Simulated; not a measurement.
Minus the highest occupied eigenvalue as an estimate of the ionisation energy, Db to Db14+. The LB94 potential has the -1/r tail that LDA and GGA lack but no energy functional. Method: scalar-relativistic Kohn-Sham, LB94 model potential, spin-polarised, spherical densities, finite nucleus; open shells are filled with parallel spins first (spin-orbit coupling, left out, can overturn this in heavy ions); Fermi nuclear charge, rms radius 5.96 fm (estimated from 0.836 A^(1/3) + 0.57 fm); computed with a radial shooting solver on a logarithmic mesh with Libxc functionals.

species      configuration     HOMO  -e(HOMO) (eV)  <r> (bohr)  IE, NIST (eV)    kind
Db       [Rn] 5f14 6d3 7s2    6d up          7.498        2.39            6.8  theory
Db+      [Rn] 5f14 6d2 7s2    6d up         16.198        2.19             14  theory
Db2+     [Rn] 5f14 6d2 7s1    6d up         25.112        2.10             23  theory
Db3+         [Rn] 5f14 6d2    6d up         34.876        2.01             33  theory
Db4+         [Rn] 5f14 6d1    6d up         46.514        1.91             43  theory
Db5+             [Rn] 5f14       5f         86.682       0.885             86  theory
Db6+             [Rn] 5f13  5f down         107.35       0.865             99  theory
Db7+             [Rn] 5f12  5f down         128.99       0.847            126  theory
Db8+             [Rn] 5f11  5f down         151.53       0.830            145  theory
Db9+             [Rn] 5f10  6p down         172.26        1.25            172  theory
Db10+             [Rn] 5f9  6p down         192.04        1.23            196  theory
Db11+             [Rn] 5f8  6p down         212.33        1.20            221  theory
Db12+             [Rn] 5f7  6p down         233.09        1.18            254  theory
Db13+             [Rn] 5f6  6p down         255.02        1.16            274  theory
Db14+             [Rn] 5f5  6p down         277.44        1.14            307  theory

Reference values: NIST Atomic Spectra Database (exp. = measured, semi-emp. = semi-empirical, theory = theoretical value adopted there). Open shells are spherical and high-spin; term and fine-structure splittings are not resolved. Spin-orbit splitting is averaged out at the scalar-relativistic level.

Time and hardware: 15 timed runs behind this needed 0.43 to 5.9 s of wall time each (median 0.47 s), on one thread (processor not recorded).
